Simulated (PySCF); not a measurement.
# Computed structure and properties of [Cm(H2O)4]3+

System: [Cm(H2O)4]3+ (octet); start: displaced along the imaginary mode (S4). Method: PySCF 2.14.0, UKS PBE0, Cm Stuttgart RSC 1997 with ECP60, O def2-SVP, H def2-SVP; non-relativistic Hamiltonian with scalar-relativistic core potentials where named; density fitting; no spin-orbit coupling.

Input of the relaxation:

```python
mol = gto.M(atom='''
Cm    -0.00000     0.00000    -0.00000
O      1.34277     1.35668     1.34889
H      1.91225     1.05534     2.13211
H      1.50431     2.35226     1.24275
O     -1.34277    -1.34889     1.35668
H     -1.50431    -1.24275     2.35226
H     -1.91225    -2.13211     1.05534
O      1.34277    -1.35668    -1.34889
H      1.50431    -2.35226    -1.24275
H      1.91225    -1.05534    -2.13211
O     -1.34277     1.34889    -1.35668
H     -1.91225     2.13211    -1.05534
H     -1.50431     1.24275    -2.35226''',
    basis={'Cm': 'Stuttgart RSC 1997', 'O': 'def2-SVP', 'H': 'def2-SVP'},
    ecp={'Cm': 'Stuttgart RSC 1997'},
    charge=3, spin=7)
mf = dft.UKS(mol, xc='PBE0')
mf.grids.atom_grid = (50, 194)  # f atoms: unpruned, at least (60, 302)
mf = mf.density_fit()  # fitting sets: Cm AutoAux, O def2-universal-JKFIT, H def2-universal-JKFIT
mf.conv_tol = 1e-08; mf.max_cycle = 55
mf.kernel(dm0)  # dm0: converged density of the start geometry
# quasi-Newton relaxation in Cartesian coordinates to a largest gradient under 0.00045 Eh/bohr, steps kept in the point group
```

Run from Python with OMP_NUM_THREADS=4; the lines above give its settings. Where DIIS fails, smearing, a level shift and second-order steps follow.
It took 7.4 min on 4 threads of Intel(R) Xeon(R) Platinum 8259CL CPU @ 2.50GHz (Skylake/Cascade Lake) (shared host), from the converged density of the start.

Course of the relaxation:

```json
{"step": "0", "energy above end (eV)": "0.2236", "largest force component within the symmetry (eV/Å)": "1.350"}
{"step": "1", "energy above end (eV)": "0.0215", "largest force component within the symmetry (eV/Å)": "0.160"}
{"step": "2", "energy above end (eV)": "0.0185", "largest force component within the symmetry (eV/Å)": "0.033"}
{"step": "3", "energy above end (eV)": "0.0177", "largest force component within the symmetry (eV/Å)": "0.048"}
{"step": "4", "energy above end (eV)": "0.0170", "largest force component within the symmetry (eV/Å)": "0.046"}
{"step": "5", "energy above end (eV)": "0.0159", "largest force component within the symmetry (eV/Å)": "0.047"}
{"step": "6", "energy above end (eV)": "0.0144", "largest force component within the symmetry (eV/Å)": "0.050"}
{"step": "7", "energy above end (eV)": "0.0123", "largest force component within the symmetry (eV/Å)": "0.057"}
{"step": "17", "energy above end (eV)": "0.0004", "largest force component within the symmetry (eV/Å)": "0.010"}
{"step": "18", "energy above end (eV)": "0.0004", "largest force component within the symmetry (eV/Å)": "0.031"}
{"step": "19", "energy above end (eV)": "0.0003", "largest force component within the symmetry (eV/Å)": "0.028"}
{"step": "20", "energy above end (eV)": "0.0002", "largest force component within the symmetry (eV/Å)": "0.010"}
{"step": "21", "energy above end (eV)": "0.0001", "largest force component within the symmetry (eV/Å)": "0.011"}
{"step": "22", "energy above end (eV)": "0.0000", "largest force component within the symmetry (eV/Å)": "0.010"}
```
(The steps between are left out.)

Relaxed geometry (S4):

```xyz
13

Cm   -0.0001    0.0000    0.0000
O     1.3700    1.3686    1.3041
H     2.1769    1.1183    1.8060
H     1.2809    2.3334    1.4689
O    -1.3701   -1.3041    1.3686
H    -1.2808   -1.4691    2.3335
H    -2.1768   -1.8062    1.1183
O     1.3700   -1.3686   -1.3041
H     1.2809   -2.3334   -1.4689
H     2.1769   -1.1183   -1.8060
O    -1.3701    1.3041   -1.3686
H    -2.1768    1.8062   -1.1183
H    -1.2808    1.4691   -2.3335
```

| contact | Å |
| --- | --- |
| Cm1–O2 (H2O) | 2.335 |
| Cm1–O5 (H2O) | 2.335 |
| Cm1–O8 (H2O) | 2.335 |
| Cm1–O11 (H2O) | 2.335 |

On the finer grid (75, 302):

```yaml
HOMO: -24.11 eV
LUMO: -16.32 eV
Dipole_about_the_centre_of_mass: 0.00 D
Spin_squared: 15.758
Set_of_Mulliken_populations_of_Cm1_outside_the_core_potential: s 4.21, p 12.10, d 10.76, f 7.26
D3_BJ_dispersion_energy_not_in_the_energies: -0.207 eV
```

```csv
atom,Mulliken (e),Löwdin (e),spin (e)
Cm1,1.66,0.61,7.03
O2,-0.30,0.18,-0.01
H3,0.32,0.21,0.00
H4,0.32,0.21,0.00
O5,-0.30,0.18,-0.01
H6,0.32,0.21,0.00
H7,0.32,0.21,0.00
O8,-0.30,0.18,-0.01
H9,0.32,0.21,0.00
H10,0.32,0.21,0.00
O11,-0.30,0.18,-0.01
H12,0.32,0.21,0.00
H13,0.32,0.21,0.00
```

No frequency check is given for this geometry.

Taking off one H2O (charge 0, singlet; the rest: octet) in vacuum, both parts rigid, costs 3.35 eV; the small basis without counterpoise inflates it. Parting with an electron moved from the ligand to the metal can be far cheaper, even downhill.

Rigid scan of H2O along the line from its metal:

```csv
distance to O2 (Å),energy (eV)
2.03,0.623
2.13,0.235
2.23,0.050
2.33,0.000
2.43,0.037
2.53,0.130
2.73,0.403
```

One start shape was tried, so this needn't be the lowest isomer.

Open shells may have lower solutions than the one found.
